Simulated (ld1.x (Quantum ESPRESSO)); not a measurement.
Ranking TM potentials for francium

All share these settings but for the change named:

- Element: francium
- Generator: ld1.x (Quantum ESPRESSO) 7.5
- Type: norm-conserving Troullier–Martins (Kleinman–Bylander form)
- Functional: PBE
- Relativity: scalar-relativistic
- Frozen core: [Xe] 4f14 5d10 6s2
- Valence charge: 7
- Reference configuration: 6p6 6d0 7s0 7p0 (charge +1)
- Partial waves: 6p (bound): rc 3.40 bohr; 6d (bound, empty): rc 4.20 bohr; 7s (bound, empty): rc 3.75 bohr
- Local potential: the s channel
- Core correction: a·sin(br)/r model core, default radius (core density twice the valence density)

Test errors are all-electron minus pseudo excitation energies from the reference, over 6p6 6d0 7s1 7p0; 6p6 6d0 7s0.5 7p0; 6p6 6d0 7s0 7p1; 6p5 6d0 7s1 7p0; 6p6 6d0.5 7s0.5 7p0; 6p6 6d1 7s0 7p0. None of these files shows a bound ghost.

The base gives 197.5 meV.

Of 10 variants that were run, those that failed, showed a ghost or another fault, or gave nearly equal values are left out.

A variant can come out equal or close to the base, since the largest error may sit in a test that the change hardly touches while other tests move.

(1) Rank these variants by their largest absolute test error, smallest first.
A. non-relativistic
B. core correction none
C. wave 7s (bound): rc 3.75 bohr becomes 7s (bound): rc 3.20 bohr
D. wave 6p (bound): rc 3.40 bohr becomes 6p (bound): rc 3.68 bohr

## Answers

(1) C (55.7 meV), A (139.6 meV), B (158.7 meV), D (205.6 meV).

Time and hardware: 5 timed runs behind this took 1.4 to 2.8 s of wall time each (median 1.8 s), on one thread (processor not recorded).
